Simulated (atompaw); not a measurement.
manganese: PAW (atompaw) pseudisation with PBE, scalar-relativistic reference atom.

atompaw 4.2.0.5 input, output lines left out:

```
Mn 25
GGA-PBE scalarrelativistic loggrid 1500 logderivrange -8 5 326
4 4 3 0 0 0
4 1 0
3 2 5
0 0 0
c
c
v
v
c
v
v
v
2
1.70 1.70 1.20 1.65
n
n
y
0.15
n
custom rrkj vanderbiltortho sinc
3 0 troulliermartins
1.20
1.70
1.05
1.70
1.70
1.65
```

Problem. Does this generation succeed?

Solution. No. atompaw 4.2.0.5 stopped with "atompaw: The overlap operator has at least one negative eigenvalue!": the overlap operator built from these waves and projectors is not positive definite.

Run time: the atompaw run behind this lasted 6.5 s of wall time on one thread (processor not recorded).
